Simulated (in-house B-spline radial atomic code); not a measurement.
Radial electron density of the berkelium ion Bk⁺, [Xe] 4f14 5d10 5f9 6s2 6p5 7s1 10g1. Level of theory: Dirac-Hartree-Fock, average of configuration, Fermi nucleus of rms radius 5.81532 fm; calculated with a B-spline radial code for spherical atoms.

Columns: r (bohr), 4πr²n(r) (electrons per bohr), bar.

```
0.000278    5.401 #
0.000374    8.278 ##
0.000503    12.49 ###
0.000678    18.64 ####
0.000913    27.34 ######
 0.00123    39.38 #########
 0.00166    55.53 #############
 0.00223     75.6 ##################
   0.003    99.15 #######################
 0.00404    123.6 #############################
 0.00544    144.1 ##################################
 0.00733    154.8 ####################################
 0.00987    151.8 ####################################
  0.0133    140.1 #################################
  0.0179    135.4 ################################
  0.0241    153.1 ####################################
  0.0325    182.7 ###########################################
  0.0437    187.1 ############################################
  0.0589    160.8 ######################################
  0.0793    160.7 ######################################
   0.107    186.9 ############################################
   0.144    155.1 ####################################
   0.194    118.8 ############################
   0.261    138.3 #################################
   0.351    103.6 ########################
   0.473    52.83 ############
   0.636    45.65 ###########
   0.857    33.01 ########
    1.15    18.85 ####
    1.55    10.08 ##
    2.09    3.839 #
    2.82    1.121 
    3.79   0.3905 
    5.11   0.0963 
    6.88  0.01327 
    9.27 0.005157 
    12.5 0.000237 
    16.8 0.006767 
    22.6 0.002602 
    30.5 0.0006971 
      41 0.007577 
    55.2  0.01539 
    74.4  0.01992 
     100 0.007251 
     135 1.193e-05 
     182 8.617e-11 
     245 1.028e-16
```

On this grid the curve has 6 maxima, near 0.00733, 0.0437, 0.107, 0.261, 16.8, 74.4 bohr.

The 10g9/2 radial function P(r) = rR(r), positive near the nucleus, with its small component Q(r) (sign convention: Q ≈ (P' + κP/r)/2c):

```csv
r (bohr),P,Q
0.857,0.0002343,-2.898e-06
1.55,0.001021,-4.949e-06
2.82,0.007064,-1.53e-05
5.11,0.04165,-7.73e-05
9.27,0.07074,-0.0001922
16.8,-0.08226,0.000111
30.5,0.02639,-0.0001055
55.2,0.1241,-4.807e-05
100,-0.08515,3.567e-05
```

Cost: the calculation behind this took 12 s of wall time on one thread (processor not recorded).
